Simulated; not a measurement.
C5H14Si (`CC(C)(C)C[SiH3]`). Charge 0, multiplicity 1. The geometry is a stationary point of PBE0-D4/def2-TZVP.

```xyz
20

C    -0.502    1.875    0.474
C    -0.266    0.378    0.281
C     0.269   -0.211    1.583
C    -1.591   -0.291   -0.075
C     0.754    0.189   -0.855
Si    1.270   -1.550   -1.351
H     0.427    2.388    0.736
H    -1.225    2.057    1.275
H    -0.892    2.331   -0.440
H     0.414   -1.292    1.508
H    -0.430   -0.027    2.404
H     1.229    0.237    1.853
H    -1.482   -1.373   -0.183
H    -1.988    0.100   -1.017
H    -2.336   -0.108    0.704
H     1.677    0.726   -0.602
H     0.374    0.672   -1.764
H     0.123   -2.364   -1.836
H     2.257   -1.446   -2.461
H     1.916   -2.290   -0.233
```

**Question.** What is the dipole moment at ωB97M-V/def2-TZVPP? (Estimate.)

**Answer.** The program gave: 0.94 D, with components (-0.34, 0.81, 0.34) D in this frame, pointing from negative to positive charge.

**Question.** And with PBE, r2SCAN, B3LYP? (An estimate is asked.)

**Answer.** Computed: PBE 0.99 D, r2SCAN 0.99 D, B3LYP 0.94 D.

**Question.** Give the Mulliken charges with ωB97M-V, r2SCAN, PBE in def2-TZVPP. (An estimate is asked.)

**Answer.** Computed: 
```csv
atom,ωB97M-V,r2SCAN,PBE
C1,-0.30,-0.21,-0.27
C2,-0.06,0.34,0.22
C3,-0.31,-0.22,-0.27
C4,-0.31,-0.22,-0.27
C5,-0.33,-0.26,-0.22
Si6,0.17,0.27,0.17
H7,0.11,0.04,0.07
H8,0.11,0.04,0.07
H9,0.11,0.04,0.07
H10,0.11,0.05,0.08
H11,0.11,0.05,0.07
H12,0.11,0.05,0.07
H13,0.11,0.05,0.08
H14,0.11,0.05,0.07
H15,0.11,0.05,0.07
H16,0.12,0.06,0.08
H17,0.12,0.06,0.08
H18,-0.03,-0.08,-0.06
H19,-0.03,-0.08,-0.06
H20,-0.03,-0.08,-0.06
```

B3LYP here is the variant with VWN-RPA as its local correlation; programs differ in this.

Wall times of runs on this molecule (20 atoms): PBE0-D4/def2-TZVPP single point, 4.3 s; B97M-V/def2-TZVPP single point, 7 s; wB97M-V/def2-TZVPP single point, 9 s; PBE0-D4/def2-TZVP relaxation, 15 s. They ran on one NVIDIA H100 GPU, with 2 threads of AMD EPYC 7R13. The hosts and some GPUs were shared, so the times are rough. The program was a development build.
